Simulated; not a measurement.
Input (FCI/cc-pVDZ):

Input:
```yaml
crystal:
  periodic: [false, false, false]
  atoms:
    - {symbol: P, position_ang: [0.00000000, 0.00000000, 0.00000000]}
basis:
  gaussian:
    orbitals: cc-pVDZ
magnetization: {spin_polarized: true, initial_magnetization: 3}
correlation: {method: fci, electrons: outside_noble_gas}
scf: {lower_state_search: full}
```

Output:

```
Functional definition: HF
integrals: 0.00 GiB planned
134 factors; integrals over basis functions are off by at most 2.8e-8 eV
mean field: 0.04 GiB planned
mean field evaluation 1: about -9271.0795 eV, gradient 2.8e0 eV
mean field evaluation 2: about -9271.0929 eV, gradient 2.7e0 eV
mean field evaluation 4: about -9271.1653 eV, gradient 1.4e-1 eV
mean field evaluation 8: about -9271.1655 eV, gradient 8.3e-4 eV
mean field evaluation 16: about -9271.1410 eV, gradient 1.1e0 eV
mean field evaluation 32: about -9271.1544 eV, gradient 1.8e-2 eV
mean field -9271.16550423 eV, -340.7090480588 hartree, gradient 1.7e-6 eV, S^2 3.750064; 2 other end points of the search recorded, 0 dependent functions left out
5 core orbitals not correlated
reference -9271.16455498 eV, -340.7090131743 hartree; 4, 1 occupied and 9, 12 virtual orbitals, 134 factors
configuration interaction: 0.02 GiB planned
state -9273.41424672 eV, -340.7916878210 hartree
Total energy: -9273.41424672 eV, -340.7916878210 hartree
```
